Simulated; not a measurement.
Energy profile

The step: C₃H₉Al ([CH3][Al]([CH3])[CH3]) + H₂ → C₂H₇Al ([CH3][AlH][CH3]) + CH₄; bonds formed: Al1–H6, C2–H5; bonds broken: Al1–C2, H5–H6 (atoms numbered as in the saddle structure below).

```
atom    x (Å)    y (Å)    z (Å)
 Al1  -0.1321  -0.2253  -0.2902
  C2   0.3537   1.6584   0.6135
  C3  -1.7454  -0.9429   0.5377
  C4   1.5158  -1.1469  -0.7786
  H5  -0.2088   1.3774  -0.7285
  H6  -0.5848   0.8770  -1.5782
  H7  -0.4340   2.3470   0.9256
  H8   0.6717   1.1187   1.5171
  H9   1.2205   2.2242   0.2669
 H10  -2.5253  -0.1810   0.6264
 H11  -1.5362  -1.3174   1.5449
 H12  -2.1622  -1.7768  -0.0346
 H13   2.2106  -0.4804  -1.2965
 H14   1.3274  -2.0015  -1.4343
 H15   2.0288  -1.5306   0.1089
```

Electronic energies by CCSD(T) at an estimated basis limit (MP2 extrapolated from triple and quadruple zeta, plus CCSD(T) − MP2 in triple zeta), on PBE0-D4/def2-TZVP structures; C3H11Al, singlet; no counterpoise correction. Computed with an electronic-structure code (basis: def2-TZVPP and def2-QZVPP); correlated methods freeze the cores. Extrapolation: Hartree–Fock as exp(−7.88 √X), correlation as X^−2.97.

(1) Give the profile in kJ/mol, counted from the separated reactants. (Judge from chemistry; the value comes from the calculation.)

No T1 diagnostic of these runs exceeds 0.010. The end structure is not quite a true minimum (one mode of 42i cm⁻¹).

Results:

(1) By the calculation:
```json
{"point": "separated: C3H9Al (linked as [CH3][Al]([CH3])[CH3]; Al1, C2, C3, C4, H7, H8, H9, H10, H11, H12, H13, H14, H15; singlet) + H2 (H5, H6; singlet)", "kJ/mol": "0.0"}
{"point": "start structure", "kJ/mol": "-7.6"}
{"point": "saddle", "kJ/mol": "109.4"}
{"point": "end structure", "kJ/mol": "-35.2"}
{"point": "separated: C2H7Al (linked as [CH3][AlH][CH3]; Al1, C3, C4, H6, H10, H11, H12, H13, H14, H15; singlet) + CH4 (C2, H5, H7, H8, H9; singlet)", "kJ/mol": "-24.1"}
```

For scale, one of the runs: CCSD(T)/def2-TZVPP, 289 basis functions, launched by `dft run in.yaml --threads 8 --pin off --events-out ev --progress --plain --max-ram 19148MiB`. Time: 91 s of wall clock on 8 CPU threads of an Arm Neoverse V2; the host was shared. Peak host memory: 8.9 GiB.
